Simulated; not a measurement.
Reactions of C$_{2}$H$_{6}$O$_{2}$Si, SMILES `O=COC[SiH3]`.

Isolated molecules relaxed with PBE0-D4/def2-TZVP; ΔE leaves out vibrations. CCSD(T)/CBS adds triple-zeta CCSD(T) − MP2 to the extrapolated MP2 energy (def2 sets, frozen cores). This one scheme is used for every species. Double bonds are as drawn, so ΔE can hold a change between cis and trans. Functionals use def2-TZVPP. For Br, Ga, Se outer-core shells are correlated without core-valence functions, which leaves a few kJ/mol of doubt a bond. Scalar relativity is left out up to krypton. Each species was taken in one conformer, which may not be the lowest.

| reaction | ωB97X-V (kcal/mol) | CCSD(T)/CBS(def2) (kcal/mol) |
| --- | --- | --- |
| `O=COC[SiH3]` + `N=C(O)[SiH3]` → `N=C([SiH3])O[SiH3]` + `COC=O` | -24.1 | -24.7 |
| `O=COC[SiH3]` + `[SiH3][SeH]` → `[SiH3]C[SiH2][SeH]` + `O=CO` | -25.1 | -27.0 |
| `O=COC[SiH3]` + `C#C[SeH]` → `C#C[Se][SiH3]` + `COC=O` | -19.5 | -20.5 |
| `O=COC[SiH3]` + H₂O → `O=COCO` + SiH₄ | 4.9 | 7.9 |
| `O=COC[SiH3]` + `OCO` → `OCOC[SiH3]` + `O=CO` | 0.5 | 1.0 |
| `O=COC[SiH3]` + `C/N=C\N` → `C/N=C/N[SiH3]` + `COC=O` | -19.6 | -20.0 |
| `O=COC[SiH3]` + `CN[SiH2]O` → `CN([SiH3])[SiH2]O` + `COC=O` | -16.7 | -17.4 |
| `O=COC[SiH3]` + `[OH][GaH][Br]` → `[SiH3][O][GaH][Br]` + `COC=O` | -28.0 | -28.5 |

Largest T1 diagnostic: 0.016, for `O=CO`.

Wall times of runs on species here (3 to 14 atoms): PBE0-D4/def2-TZVPP single point (20 runs), 0.2 to 10 s each on 2 to 4 threads, plus one NVIDIA H100 GPU for one of the runs; PBE0-D4/def2-TZVP vibrational analysis (14 runs), 0.8 s to 4.2 min each on 2 to 4 threads. They ran on various AMD EPYC, Arm Neoverse and Intel Xeon processors (where recorded). Some hosts and some GPUs were shared, and the program was a development build.
